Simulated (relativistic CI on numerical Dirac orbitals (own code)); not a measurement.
Method of calculation: Dirac-Coulomb-Breit CI, orbitals from a KLI potential per configuration, model QED, unscaled Slater integrals (own radial code, finite nucleus).

Configurations in the expansion (outside the closed core [Ne]): 3s, 3p, 3d, 4s, 4p, 4d, 4f, 5s, 5p, 5d, 5f, 5g, 6s, 6p, 6d, 7s, 7p. Levels of other configurations are missing.

At this charge energies of transitions that change n are usually good to better than 1 %, and those within a shell (Δn = 0) to a few per cent.

Outline of the computed level scheme of Ts CVII. Lowest level of each configuration: 3s ²S1/2 at 0.0 eV; 3p ²P°1/2 at 297.2 eV; 3d ²D3/2 at 4611.2 eV; 4s ²S1/2 at 10862.9 eV; 4p ²P°1/2 at 10980.8 eV; 4d ²D3/2 at 12720.7 eV; 4f ²F°5/2 at 13070.2 eV; 5s ²S1/2 at 15556.5 eV; 5p ²P°1/2 at 15613.8 eV.

Some strong electric-dipole decays among the lowest 15 levels: 4f ²F°5/2 → 3d ²D3/2 (1.8e+15 s⁻¹); 4f ²F°7/2 → 3d ²D5/2 (1.8e+15 s⁻¹); 4d ²D5/2 → 3p ²P°3/2 (8.9e+14 s⁻¹); 4p ²P°1/2 → 3s ²S1/2 (7.4e+14 s⁻¹); 4s ²S1/2 → 3p ²P°3/2 (6.4e+14 s⁻¹); 4d ²D3/2 → 3p ²P°1/2 (4.0e+14 s⁻¹); 5p ²P°1/2 → 3s ²S1/2 (3.8e+14 s⁻¹); 5s ²S1/2 → 3p ²P°3/2 (2.6e+14 s⁻¹).

Cost: the run behind this took 1.4 s (wall time) on one thread (processor not recorded).
